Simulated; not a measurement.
Total energies of cis-HfMe2(moe)2 (C₈H₂₀HfO₄) from the program at PBE0-D4/def2-SVP, gas phase (1 Eh = 27.2114 eV = 2625.5 kJ/mol). The reference geometry is relaxed at r2SCAN-D4/def2-SVP.

```tsv
state	geometry	energy (Eh)
charge 0 singlet	reference	-664.74996
charge 1 doublet	reference	-664.45538
charge -1 doublet	reference	-664.67870
free Hf atom (triplet)	–	-47.83738
free C atom (triplet)	–	-37.76066
free H atom (doublet)	–	-0.50029
free O atom (triplet)	–	-74.92490
```

In the def2 sets Hf takes a core potential; there is no spin–orbit coupling.

**Question.** Work out the vertical ionisation energy to the doublet.

**Answer.** E(charge 1 doublet) − E(charge 0 singlet) = -664.45538 − (-664.74996) = 0.29458 Eh = 8.02 eV. For comparison, −ε of the highest occupied level is 6.28 eV at this level, 1.74 eV less.

**Question.** Work out the vertical electron affinity, to the doublet.

**Answer.** E(charge 0 singlet) − E(charge -1 doublet) = -664.74996 − (-664.67870) = -0.07126 Eh = -1.94 eV; negative, so the extra electron isn't bound. The basis lacks diffuse functions, which makes affinities too small.

**Question.** Give the fundamental gap IE − EA, the Mulliken electronegativity (IE + EA)/2 and the hardness (IE − EA)/2.

**Answer.** From the values in Eh: IE − EA = 0.29458 − (-0.07126) = 0.36584 Eh = 9.96 eV; (IE + EA)/2 = 3.04 eV; (IE − EA)/2 = 4.98 eV. The HOMO–LUMO gap of the same run is 6.93 eV, 3.03 eV smaller than the fundamental gap.

**Question.** What is the binding energy per atom against free atoms?

**Answer.** Atoms: 1 × (-47.83738) + 8 × (-37.76066) + 20 × (-0.50029) + 4 × (-74.92490) = -659.62806 Eh. Binding: -659.62806 − (-664.74996) = 5.12190 Eh = 139.37 eV, or 4.22 eV for each of 33 atoms (no zero-point energy, no counterpoise term).

At PBE0-D4/def2-SVP the highest occupied level of the charge -1 doublet lies above zero (up to 3.29 eV). By energy differences it is unbound by 1.94 eV (vertical, to the charge 0 singlet, at PBE0-D4/def2-SVP) and held by the finite basis.

Cost: 3 timed runs behind this (PBE0-D4/def2-SVP single point; inputs of 33 atoms) took 20 s to 1.8 min of wall time each, on 4 threads of Arm Neoverse V1. Launch command: `dft run in.yaml --threads 4 --pin off --events-out ev --progress --plain --max-ram 6963MiB`. The hosts were shared, and the program was a development build.
